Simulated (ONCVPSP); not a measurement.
**Logarithmic derivatives: iron (Fe), ONCV**

iron, optimised norm-conserving Vanderbilt (ONCV), made with ONCVPSP 4.0.1 (Wu-Cohen, scalar-relativistic). Core [Ne], reference 3s2 3p6 3d6 4s2. Waves: 3s+4s: rc 1.50 bohr, ncon 3, nbas 7, qcut 7.4 1/bohr, 3 projectors, debl 2 Ha; 3p: rc 0.90 bohr, ncon 3, nbas 7, qcut 7.8 1/bohr, 2 projectors, debl 1.4 Ha; 3d: rc 1.00 bohr, ncon 4, nbas 9, qcut 14.6 1/bohr, 2 projectors, debl 0.6 Ha. Local part: polynomial inside 0.75 bohr (lpopt 5, dvloc0 4 Ha). Core correction: Teter function, fcfact 4.9, rcfact 1.

In the p channel the program set the typed energies aside and used -2.204, 0.250 Ha.

The phase is arctan(r·R′/R) of the radial function R(r), unwrapped; energies in Ha, scanned from -5 to 5 Ha. A pole is an energy at which the radial function vanishes at the test radius. The pseudo phase is shifted by a multiple of π to meet the all-electron one at the reference energy, and phase errors are pseudo minus all-electron; the curves can meet again beyond the range given. Levels narrower than the energy grid can be missing from the lists of poles.

| channel | radius (bohr) | reference energy (Ha) | poles, all-electron | poles, pseudo | unbroken range about the reference energy with phases within 0.05 rad | phase error 1 Ha above the reference energy (rad) |
| --- | --- | --- | --- | --- | --- | --- |
| s | 1.53 | -0.20 | -3.17 | -3.17 | the whole range | +0.000 |
| p | 0.91 | -2.20 | 2.79 | 2.79 | the whole range | +0.000 |
| d | 1.02 | -0.28 | 2.41 | 2.41 | the whole range | -0.000 |

Phases in the p channel:

```json
{"E (Ha)": "-4.96", "all-electron": "0.135", "pseudo": "0.135"}
{"E (Ha)": "-4.72", "all-electron": "0.006", "pseudo": "0.006"}
{"E (Ha)": "-4.48", "all-electron": "-0.128", "pseudo": "-0.128"}
{"E (Ha)": "-4.24", "all-electron": "-0.264", "pseudo": "-0.264"}
{"E (Ha)": "-4.00", "all-electron": "-0.397", "pseudo": "-0.397"}
{"E (Ha)": "-3.76", "all-electron": "-0.523", "pseudo": "-0.523"}
{"E (Ha)": "-3.52", "all-electron": "-0.639", "pseudo": "-0.639"}
{"E (Ha)": "-3.28", "all-electron": "-0.743", "pseudo": "-0.743"}
{"E (Ha)": "-3.04", "all-electron": "-0.836", "pseudo": "-0.836"}
{"E (Ha)": "-2.80", "all-electron": "-0.917", "pseudo": "-0.917"}
{"E (Ha)": "-2.56", "all-electron": "-0.989", "pseudo": "-0.989"}
{"E (Ha)": "-2.32", "all-electron": "-1.052", "pseudo": "-1.052"}
{"E (Ha)": "-2.08", "all-electron": "-1.107", "pseudo": "-1.107"}
{"E (Ha)": "-1.84", "all-electron": "-1.156", "pseudo": "-1.156"}
{"E (Ha)": "-1.60", "all-electron": "-1.199", "pseudo": "-1.199"}
{"E (Ha)": "-1.36", "all-electron": "-1.238", "pseudo": "-1.238"}
{"E (Ha)": "-1.12", "all-electron": "-1.272", "pseudo": "-1.272"}
{"E (Ha)": "-0.88", "all-electron": "-1.304", "pseudo": "-1.303"}
{"E (Ha)": "-0.64", "all-electron": "-1.332", "pseudo": "-1.332"}
{"E (Ha)": "-0.40", "all-electron": "-1.357", "pseudo": "-1.357"}
{"E (Ha)": "-0.16", "all-electron": "-1.381", "pseudo": "-1.381"}
{"E (Ha)": "0.08", "all-electron": "-1.402", "pseudo": "-1.402"}
{"E (Ha)": "0.32", "all-electron": "-1.422", "pseudo": "-1.422"}
{"E (Ha)": "0.56", "all-electron": "-1.441", "pseudo": "-1.441"}
{"E (Ha)": "0.80", "all-electron": "-1.458", "pseudo": "-1.458"}
{"E (Ha)": "1.04", "all-electron": "-1.475", "pseudo": "-1.475"}
{"E (Ha)": "1.28", "all-electron": "-1.490", "pseudo": "-1.490"}
{"E (Ha)": "1.52", "all-electron": "-1.504", "pseudo": "-1.504"}
{"E (Ha)": "1.76", "all-electron": "-1.518", "pseudo": "-1.518"}
{"E (Ha)": "2.00", "all-electron": "-1.531", "pseudo": "-1.531"}
{"E (Ha)": "2.24", "all-electron": "-1.544", "pseudo": "-1.544"}
{"E (Ha)": "2.48", "all-electron": "-1.556", "pseudo": "-1.556"}
{"E (Ha)": "2.72", "all-electron": "-1.568", "pseudo": "-1.568"}
{"E (Ha)": "2.96", "all-electron": "-1.579", "pseudo": "-1.579"}
{"E (Ha)": "3.20", "all-electron": "-1.590", "pseudo": "-1.590"}
{"E (Ha)": "3.44", "all-electron": "-1.601", "pseudo": "-1.601"}
{"E (Ha)": "3.68", "all-electron": "-1.611", "pseudo": "-1.611"}
{"E (Ha)": "3.92", "all-electron": "-1.621", "pseudo": "-1.622"}
{"E (Ha)": "4.16", "all-electron": "-1.632", "pseudo": "-1.632"}
{"E (Ha)": "4.40", "all-electron": "-1.642", "pseudo": "-1.642"}
{"E (Ha)": "4.64", "all-electron": "-1.652", "pseudo": "-1.652"}
{"E (Ha)": "4.88", "all-electron": "-1.662", "pseudo": "-1.662"}
```

Run time: the ONCVPSP run behind this took 4.1 s of wall time on one thread (processor not recorded).
